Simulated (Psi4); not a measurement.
Input for Psi4:
```
memory 2 GB

molecule mol {
2 3
  Si   -0.000000   -0.000000   -1.119673
  S     0.000000    0.000000    0.979714
}

set basis def2-sv(p)
set reference rohf

energy('scf')
print_variables()
```

Task: What does this run give for the nuclear repulsion energy, total energy, number of basis functions?

Result: 
| Item | Result |
|---|---|
| nuclear repulsion energy | 56.4621 Eh |
| total energy | -685.299532 Ha |
| number of basis functions | 36 |

These values belong to the state on which the SCF converged, which isn't shown to be the lowest.
